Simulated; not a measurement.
Lr36+, configuration [Kr] 4d10 4f14 5s2 5p5.

Method: scalar-relativistic Kohn-Sham, PBE, spin-polarised, spherical densities, finite nucleus; open shells are filled with parallel spins first (spin-orbit coupling, left out, can overturn this in heavy ions); Fermi nuclear charge, rms radius 5.95 fm (estimated from 0.836 A^(1/3) + 0.57 fm); computed with a radial shooting solver on a logarithmic mesh with Libxc functionals.

Energy parts (eV):
| part | energy |
|---|---|
| total | -1003570.27 |
| kinetic | 1251447.12 |
| electron-nucleus | -2523118.41 |
| Hartree | 282597.83 |
| exchange-correlation | -14496.82 |

Orbitals (lengths in bohr, moments of r in powers of bohr; <r^-3> diverges for s and p1/2):
orbital  occ.  eigenvalue (eV)  <1/r>  <r^-3>      <r>
1s up       1        -154940.4  153.0       -  0.01143
1s down     1        -154939.9  153.0       -  0.01143
2s up       1        -31273.46  36.15       -  0.04790
2s down     1        -31273.22  36.15       -  0.04790
2p up       3        -25019.95  27.99   78140  0.04632
2p down     3        -25019.59  27.99   78140  0.04632
3s up       1        -9028.319  13.16       -   0.1239
3s down     1        -9028.028  13.16       -   0.1239
3p up       3        -7332.927  10.92   19910   0.1309
3p down     3        -7332.618  10.92   19910   0.1309
3d up       5        -6117.978  9.973    1966   0.1198
3d down     5        -6117.678  9.973    1966   0.1198
4s up       1        -3257.310  5.815       -   0.2638
4s down     1        -3256.839  5.815       -   0.2638
4p up       3        -2699.950  4.951    5677   0.2884
4p down     3        -2699.454  4.951    5677   0.2884
4d up       5        -2233.070  4.478   527.3   0.2959
4d down     5        -2232.515  4.479   527.5   0.2959
4f up       7        -1775.981  4.157   124.7   0.2812
4f down     7        -1775.424  4.158   124.8   0.2811
5s up       1        -1542.281  2.902       -   0.5025
5s down     1        -1539.776  2.904       -   0.5022
5p up       3        -1336.774  2.543    1893   0.5516
5p down     2        -1334.068  2.544    1894   0.5516
5d up       0        -1147.699  2.303   174.1   0.5894
5d down     0        -1145.065  2.302   174.0   0.5897
6s up       0        -906.2066  1.734       -   0.8311
6s down     0        -904.9336  1.732       -   0.8317

The highest occupied level is 5p down at -1334.1 eV. Summed over all electrons, <r^2> = 5.606 bohr^2, which gives a Langevin (diamagnetic) susceptibility term of -4.44 x 10^-6 cm^3/mol. The spin density at the nucleus is -66.39 e/bohr^3 (1s -32.99, 2s 12.17, 3s 12.97, 4s 5.69, 5s -64.24). Spin moment in Bohr magnetons: 1. The density falls to 0.001 e/bohr^3 at r = 1.26 bohr. For comparison, the ionisation energy in NIST's Atomic Spectra Database is 1320 eV (theoretical). In exact Kohn-Sham theory the highest level is minus the ionisation energy, but local and semilocal functionals leave it too shallow, through self-interaction and a potential that decays too fast; potentials with the right tail come closer. The electron density at the nucleus is 1.782e+07 e/bohr^3 (large components only).

The calculation behind this needed 0.29 s on one thread (processor not recorded).
